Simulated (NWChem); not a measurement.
Species: C₅H₄O; SMILES C#CC1=COC1

```xyz
10

C     -0.0066    -2.7516     0.0000
C      0.0461    -1.5234     0.0000
C      0.0629    -0.1224     0.0000
C      0.9684     0.9045     0.0000
O      0.0945     1.9672     0.0000
C     -0.9951     0.9733     0.0000
H     -0.0426    -3.8315     0.0000
H      2.0574     1.0597     0.0000
H     -1.6128     1.0757    -0.9149
H     -1.6128     1.0757     0.9149
```
Atoms are numbered in this order, from 1.

Computed with NWChem. The geometry was optimised at PBE-D3(BJ)/def2-SVP. Level B3LYP/def2-SVP: energy and gradient on several grids; changes count from the extra-fine grid, which is no exact limit either.

Which is the coarsest grid (fine; coarse; xcoarse; medium; xfine) from which on the energy stays within 500 μHa and each gradient component within 500 μHa/bohr of xfine?

coarse.
```json
[
 {"grid": "xcoarse", "size of the energy change (μHa)": "3000", "largest change of a gradient component (μHa/bohr)": "6000"},
 {"grid": "coarse", "size of the energy change (μHa)": "< 10", "largest change of a gradient component (μHa/bohr)": "100"},
 {"grid": "medium", "size of the energy change (μHa)": "< 10", "largest change of a gradient component (μHa/bohr)": "< 30"},
 {"grid": "fine", "size of the energy change (μHa)": "< 10", "largest change of a gradient component (μHa/bohr)": "< 30"},
 {"grid": "xfine", "size of the energy change (μHa)": "< 10", "largest change of a gradient component (μHa/bohr)": "< 30"}
]
```
